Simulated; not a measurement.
The numbers below are computed, except where a source is named.
Fr LXXXVII, 1 electrons, occupied as 1s1. Level of theory: Dirac Kohn-Sham, PBE, spin-unpolarised, spherical densities, point nucleus (a radial shooting solver on a logarithmic mesh with Libxc functionals).

Normalised radial functions P(r) = r R(r) (large component), r in bohr:

r	1s1/2	2p1/2
0.0005785	1.7103	0.0963
0.0006953	1.9515	0.1135
0.0008358	2.2220	0.1342
0.001013	2.5378	0.1604
0.001217	2.8736	0.1912
0.001463	3.2422	0.2289
0.001759	3.6423	0.2753
0.002131	4.0897	0.3354
0.002562	4.5408	0.4072
0.003079	5.0036	0.4964
0.003701	5.4638	0.6073
0.004485	5.9196	0.7517
0.00539	6.3064	0.9235
0.006479	6.6125	1.1342
0.007788	6.8022	1.3898
0.009437	6.8361	1.7093
0.01134	6.6767	2.0676
0.01363	6.3066	2.4727
0.01639	5.7225	2.9113
0.01986	4.9104	3.3774
0.02387	3.9952	3.7905
0.02869	3.0299	4.1151
0.03449	2.1116	4.2867
0.04146	1.3295	4.2442
0.05023	0.7199	3.9303
0.06038	0.3440	3.3786
0.07258	0.1376	2.6485
0.08724	0.0444	1.8573
0.1057	0.0104	1.1108
0.1271	0.0019	0.5747
0.1527	0.0002	0.2442
0.1836	0.0000	0.0819

1s1/2: eigenvalue -115346 eV, 0 radial nodes, <r> = 0.0146 bohr, 90 % of the charge inside 0.0270 bohr. 2p1/2 (empty): eigenvalue -29415 eV, 0 radial nodes, <r> = 0.0467 bohr, 90 % of the charge inside 0.0782 bohr.

Time and hardware: the calculation behind this took 0.02 s of wall time on one thread (processor not recorded).
